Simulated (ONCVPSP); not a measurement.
## Pseudopotentials across the periodic table

Generated with ld1.x 7.5 (TM, RRKJ, ultrasoft, PAW), atompaw 4.2 or ONCVPSP 4.0.1. The cutoff is in Ry: for ld1.x and atompaw files where the sum of valence levels is converged to 10 mRy in a Bessel basis, for ONCV files where the hardest occupied wave has 1 mHa per electron of residual kinetic energy. The error is the largest all-electron minus pseudo excitation energy over each file’s own four to seven test configurations (ionisations up to +4, promotions, holes and added fractions of an electron), all of which were solved. The labels leave out finer settings (local radius, basis sizes, second energies), which also bear on the numbers. Spin-polarised tests are not counted. The rows are a selection from randomly drawn settings: files with unsolved tests, undetermined cutoffs or missed reference levels are left out.

A true bound ghost makes a file unfit for plane-wave use even where its test errors are small: the radial tests pick states by their node count and pass the ghost by.

```tsv
element	potential	cutoff (Ry)	largest error (meV)	bound ghosts
Be	ONCV, BLYP, scalar-relativistic, rc 0.75/0.75/0.75 (spd), local d, core correction no, reference 1s2 2s2, qcut 16.5/12.7/13.4, projectors 2/2/0	196	+822	none
P	ONCV, PBE, non-relativistic, rc 0.75/0.90 (sp), local smoothed, core correction yes, reference 2s2 2p6 3s2 3p3, qcut 14.9/15, projectors 2/2	182	+10	none
Cd	ONCV, PBE, scalar-relativistic, rc 1.60/1.50/1.70 (spd), local smoothed, core correction yes, reference 4s2 4p6 4d10 5s2, qcut 9.6/7.1/10.8, projectors 2/2/3	69	-8.5	none
Cd	ONCV, LDA (Perdew-Zunger), fully relativistic, rc 1.20/1.60/1.30 (spd), local smoothed, core correction no, reference 4s2 4p6 4d10 5s1.5 5p0.5, qcut 8.6/10.3/7.1, projectors 2/2/1	143	-92	none
Pa	ONCV, PBE, scalar-relativistic, rc 2.35/2.85/2.60/1.85 (spdf), local smoothed, core correction yes, reference 5f2 6s2 6p6 6d1 7s1.5 7p0.5, qcut 5.1/4.1/3.5/9.4, projectors 2/2/2/3	67	-8.6	s
Es	ONCV, PBE, scalar-relativistic, rc 2.20/2.60/2.35/1.00 (spdf), local f, core correction no, reference 5f11 6s2 6p6 7s1.5 7p0.5, qcut 6.6/5.6/4.2/11.9, projectors 2/2/3/0	146	-11	s, p
```

(1) Fill in the row for Cm: ONCV, LDA (Perdew-Zunger), scalar-relativistic, rc 2.40/2.55/2.35/1.75 (spdf), local smoothed, core correction yes, reference 5f7 6s2 6p6 6d1, qcut 4.1/6.8/4.2/10.9, projectors 3/2/2/2.

(2) Fill in the row for Pt: ONCV, revPBE, scalar-relativistic, rc 1.65/1.90/2.30 (spd), local smoothed, core correction yes, reference 5s2 5p6 5d8 6s2, qcut 8.1/7.9/5.4, projectors 2/2/2.

(3) Fill in the row for Fr: ONCV, PBE, scalar-relativistic, rc 1.90/2.15/2.15 (spd), local smoothed, core correction yes, reference 6s2 6p6, qcut 3/4.3/4.5, projectors 2/2/2.

Results:

(1) cutoff 87 Ry, largest error -13 meV, bound ghosts: none.

(2) cutoff 45 Ry, largest error +27 meV, bound ghosts: none.

(3) cutoff 88 Ry, largest error -7.2 meV, bound ghosts: d.

Timing: 9 timed runs behind this needed 2.6 to 7.5 s of wall time each (median 5.2 s), on one thread (processor not recorded).
